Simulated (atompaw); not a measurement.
## Pseudopotential generation for phosphorus (P): PAW (atompaw), LDA (PW92), non-relativistic.

Input for atompaw 4.2.0.5:

```
P 15
LDA-PW loggrid 1500 logderivrange -3 5 201
3 3 0 0 0 0
3 1 3
0 0 0
c
c
v
c
v
2
1.30 1.25 1.30 0.75
y
3.05
n
y
0.45
n
y
-0.1
y
2.5
n
custom rrkj gramschmidtortho gaussian
3 0 troulliermartins
1.30
0.55
1.30
1.30
1.30
1.30
PWSCFOUT
UPFDX 0.0125d0 UPFXMIN -7.d0 UPFZMESH 15.d0
END
```

Command:

```bash
atompaw < P.input > P.log
```

The program printed (summary file):

```
[... start of the log left out ...]
   Valence                  :      -52.68844315858109

 PAW parameters:
       lmax =            2
         rc =    1.3087263858286604
        irc =          983
   rc_shape =    1.2576747230700704
    rc_vloc =    1.3087263858286604
    rc_core =   0.74970483670470200
   Vloc: Norm-conserving Troullier-Martins with l= 3;e=   0.0000E+00
   Projector type: RRKJ pseudization + Gram-Schmidt ortho.
   Gaussian compensation charge shape with gausstol =   1.0000E-04

 Number of basis functions     6
 No.   n  nodes  l      Energy         Cp coeff         Occ
  1    3    2    0   -0.1024627E+01  0.1000000E+01  0.2000000E+01
  2  999    3    0    0.3050000E+01  0.1042659E+01  0.0000000E+00
  3    3    1    1   -0.4121324E+00  0.1000000E+01  0.3000000E+01
  4  999    2    1    0.4500000E+00  0.1464607E-02  0.0000000E+00
  5  999    0    2   -0.1000000E+00  0.1000000E+01  0.0000000E+00
  6  999    1    2    0.2500000E+01 -0.7953539E-01  0.0000000E+00

 Eigenvalues of overlap operator (in the basis of projectors):
    1       -9.35351083E-01
    2        3.29110426E+00
    3        5.60924323E+00
    4        1.30217203E+01
    5        2.76999818E+01
    6        3.48806343E+01

The overlap operator has at least one negative eigenvalue!
It might be not positive definite...
Program is stopping.
This probably means that your projectors are too similar
or that your PAW basis is incomplete.
Advice: try to change your input parameters (f.i. : reference energies).
```

The run stopped because the overlap operator built from these waves and projectors is not positive definite.

The run took about 0.16 s on one core of a shared server CPU.
